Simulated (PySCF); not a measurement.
Magnetic shielding above rings: a mixed set.

Probes without a nucleus sit at each ring's centroid and 1 Å off its mean plane on both sides; NICS is minus the shielding there, NICSzz its component along the normal. Level: GIAO PBE0/pcSseg-1 (PySCF, non-relativistic, gas phase) on the GFN2-xTB geometries, one conformer each. Atom numbers follow the mapped SMILES.

Task: Order these rings by mean NICS(1)zz, lowest (most negative) first (ppm).
A. ring C3–Si4–C5 in `[CH3:1][NH:2][C@@H:3]1[SiH2:4][C@@:5]12[CH2:6][C@H:7]2[C:8]#[N:9]`
B. ring C3–C4–C5–C6–S11 in `[CH:1]#[C:2][c:3]1[cH:4][cH:5][c:6]([S:7]([CH3:8])(=[O:9])=[O:10])[s:11]1`
C. ring C2–C4–O5–C6 in `[CH3:1][C:2]1([CH3:3])[CH2:4][O:5][CH2:6]1`
D. ring C4–C5–C6–C7–C8 in `[O:1]=[CH:2][O:3][C:4]1=[CH:5][CH:6]=[CH:7][CH2:8]1`
E. ring C2–C3–P4–C7–C8 in `[CH3:1][C:2]1=[CH:3][P@H+:4]([CH2:5][OH:6])[CH:7]=[C:8]1[SiH3:9]` (charge +1)
F. ring N3–N4–N5–C7–C8 in `[CH3:1][CH2:2][n:3]1[n:4][n+:5]([CH3:6])[cH:7][c:8]1[CH3:9]` (charge +1)
G. ring C3–P4–C5–P6–C7–P11 in `[CH2:1]=[CH:2][c:3]1[p:4][cH:5][p:6][c:7]([C:8]([CH3:9])=[O:10])[p:11]1`

Result: F (-29.0), B (-23.2), G (-19.5), A (-12.8), D (-11.7), E (0.5), C (3.7).

```tsv
SMILES	ring	NICS(0)	NICS(1)	NICS(1)zz	HOMA	rms pucker (Å)	ring atoms with four or more neighbours
CCn1n[n+](C)cc1C	5-membered ring with 3 N; formal bonds all aromatic	-13.3	-12.1	-29.0	0.98	0.00	0
C#Cc1ccc(S(C)(=O)=O)s1	5-membered ring with S; formal bonds all aromatic	-12.5	-10.8	-23.2	0.82	0.00	0
C=Cc1pcpc(C(C)=O)p1	6-membered ring with 3 P; formal bonds all aromatic	-5.1	-8.7	-19.5	0.73	0.02	0
CN[C@@H]1[SiH2][C@@]12C[C@H]2C#N	3-membered ring with Si; formal bonds all single	-22.1	-6.6	-12.8	–	0.00	3
O=COC1=CC=CC1	5-membered carbocycle; formal bonds 2 double, 3 single	-4.8	-5.7	-11.7	–	0.00	1
CC1=C[P@H+](CO)C=C1[SiH3]	5-membered ring with P; formal bonds 2 double, 3 single	0.9	-2.9	0.5	–	0.00	1
CC1(C)COC1	4-membered ring with O; formal bonds all single	0.1	1.7	3.7	–	0.00	3
```

NICS(0) gives another order. The isotropic NICS(1) gives the same order. HOMA uses Krygowski's 1993 parameters; it is left out where a ring has a four-coordinate atom, a triple bond, no multiple bond or a kind of bond without parameters. NICS(1) and NICS(1)zz are means over the two faces.

Time and hardware: 7 timed runs behind this (PBE0/pcSseg-1 NMR shielding; inputs of 14 to 21 atoms) took 15 s to 2.7 min of wall time each (median 46 s), on one thread of various Arm Neoverse and Intel Xeon processors (where recorded). Some hosts were shared with other jobs, which can slow a run.
